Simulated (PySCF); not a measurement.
C2H5S (SMILES C[CH-]S), charge -1, singlet, geometry from GFN2-xTB; CCSD/6-31G run with PySCF.

A correct input:

Here is a job for PySCF.
```python
from pyscf import gto, scf, cc

mol = gto.Mole()
mol.atom = '''
C 
C  1 1.528301
S  2 1.822382 1 109.177506
H  3 1.351151 2 96.922439 1 104.702133
H  2 1.117017 1 107.360093 3 -110.366874
H  1 1.098869 2 108.435750 5 70.068365
H  1 1.096416 6 107.557171 2 -118.925764
H  1 1.107818 7 106.843576 6 114.350940
'''
mol.basis = '6-31g'
mol.charge = -1
mol.spin = 0
mol.verbose = 5
mol.build()

mf = scf.RHF(mol)
mf.kernel()

mycc = cc.CCSD(mf)
mycc.kernel()
print('E(CCSD) = %.10f' % mycc.e_tot)
```

It converges to -476.26029 Eh.

Edit:
```diff
 H  1 1.096416 6 107.557171 2 -118.925764
-H  1 1.107818 7 106.843576 6 114.350940
+H  1 1.107818 7 1.864772 6 114.350940
 '''
```

Task: Predict the outcome of the edited job.

Result: The angle in row 8 of the Z-matrix is in radians. The run ends without an error, but with the wrong result: -463.53698 Eh against -476.26029 Eh for the correct input (12.72 Eh). Signs: nuclear repulsion 112.33 Eh in place of 98.46 Eh.

Edit:
```diff
 mf = scf.RHF(mol)
-mf.kernel()
+mf.kernel
+print('E =', mf.e_tot)
```

Task: What does the program do after this edit?

Result: mf.kernel was named but not called. The script prints E = 0, as no SCF has run by then; the correlated step runs the SCF itself and ends at -476.26029 Eh, so the printed SCF energy alone is wrong.

Edit:
```diff
 H  1 1.096416 6 107.557171 2 -118.925764
-H  1 1.107818 7 106.843576 6 114.350940
+H  1 1.107818 1 106.843576 6 114.350940
 '''
```

Task: What happens when this is run?

Result: Row 8 names one atom for both the bond and the angle. The program stops before any SCF cycle: `numpy.linalg.LinAlgError: A singular matrix detected: slice(s) [0] are singular.`.

Edit:
```diff
 mol.basis = '6-31g'
-mol.charge = -1
+mol.charge = 0
 mol.spin = 0
```

Task: Predict the outcome of the edited job.

Result: The charge was typed as 0. The program stops before any SCF cycle: `RuntimeError: Electron number 33 and spin 0 are not consistent`.
